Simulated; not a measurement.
## What each rung costs, and what it gives

Saddle point of CH₆AlClN₂, closed shell (CH₆AlClN₂ ([CH3][NH][Al]([NH2])[Cl]) → CH₃AlClN ([CH3][N][Al][Cl]) + NH₃ (still joined by a long Al–N bond); bonds formed: N2–H5; bonds broken: N3–H5; bonds weakened to dative contacts: Al1–N2), PBE0-D4/def2-TZVP structure:

```csv
atom,x (Å),y (Å),z (Å)
Al1,-0.0543,-0.2207,1.2703
N2,1.6348,-0.8477,0.5851
N3,-0.3908,0.2385,-0.3237
C4,-1.3059,0.8270,-1.2426
H5,0.9998,-0.3909,-0.3029
Cl6,-0.5142,-0.4077,3.3027
H7,1.8324,-1.8355,0.4963
H8,2.4971,-0.3569,0.7814
H9,-2.2474,1.1574,-0.7844
H10,-0.8728,1.7092,-1.7360
H11,-1.5789,0.1273,-2.0460
```

Barriers are electronic and count from the start structure reached by relaxing down the imaginary mode.

Program: an electronic-structure code. Basis: as named in each row. Cores are frozen in the correlated methods. B3LYP uses VWN-RPA correlation. Extrapolation: Hartree–Fock as exp(−7.88 √X), correlation as X^−2.97.

Times are rough, for one single point on 8 threads of a shared host (Intel Xeon 6975P-C).

The estimate by CCSD(T) at an estimated basis limit (MP2 extrapolated from triple and quadruple zeta, plus CCSD(T) − MP2 in triple zeta) is 59.62 kcal/mol.

```
      method       basis  time (s)  barrier (kcal/mol)  method less estimate
          HF      STO-3G   under 1               98.48                 38.86
      PBE-D4      STO-3G   under 1               52.85                 -6.77
       SPW92    def2-SVP   under 1               43.01                -16.62
    B3LYP-D4       6-31G   under 1               54.68                 -4.95
      PBE-D4    def2-SVP   under 1               47.25                -12.38
     PBE0-D4    def2-SVP   under 1               53.79                 -5.83
       SPW92  def2-TZVPP   under 1               46.44                -13.19
      PBE-D4  def2-TZVPP   under 1               50.40                 -9.22
     BLYP-D4  def2-TZVPP         1               53.56                 -6.06
    BHLYP-D4  def2-TZVPP         1               64.61                  4.98
     PBE0-D4  def2-TZVPP         1               56.27                 -3.36
   r2SCAN-D4  def2-TZVPP         1               55.41                 -4.22
CAM-B3LYP-D4  def2-TZVPP         1               60.47                  0.85
     wB97M-V    def2-SVP         2               57.03                 -2.59
     CCSD(T)    def2-SVP         2               57.18                 -2.44
    B3LYP-D4  def2-TZVPP         2               58.05                 -1.57
      B2PLYP  def2-TZVPP         2               57.84                 -1.78
  r2SCAN0-D4  def2-TZVPP         2               59.27                 -0.36
    PBE-QIDH  def2-TZVPP         2               58.85                 -0.77
     wB97X-V  def2-TZVPP         2               61.15                  1.52
     wB97M-V  def2-TZVPP         2               59.86                  0.24
  RPA on PBE  def2-TZVPP         3               58.02                 -1.61
      B97M-V  def2-TZVPP         3               58.96                 -0.66
         MP2  def2-QZVPP         8               57.68                 -1.94
     CCSD(T)  def2-TZVPP        26               59.05                 -0.57
```

All methods are single points on the PBE0-D4 structures.

The T1 diagnostic stays at or below 0.017.

Labels in which every atom is bracketed show which atoms are joined, not bond orders.
